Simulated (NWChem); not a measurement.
|  | SMILES | formula | geometry optimised at |
|---|---|---|---|
| A | CCC(Cl)=C | C4H7Cl | B3LYP/6-31G* (spherical d) |
| B | N[Si]I | SiNH2I, singlet | PBE0/def2-SVP |
| C | [CH3][Ta](=[NH])([F])[F] | CH4F2NTa | PBE0/def2-SVP |
| D | [Zr]([OH])([OH])([Cl])[Cl] | ZrH2O2Cl2 | PBE0/def2-SVP |

Q: Rank by dipole moment, lowest first, as NWChem gives it at B3LYP/def2-SVP; def2 core potentials past Kr. Flexible species stand in one conformer each, which need not be the lowest.

A: C (1.18 D), A (1.51 D), B (3.22 D), D (3.97 D)
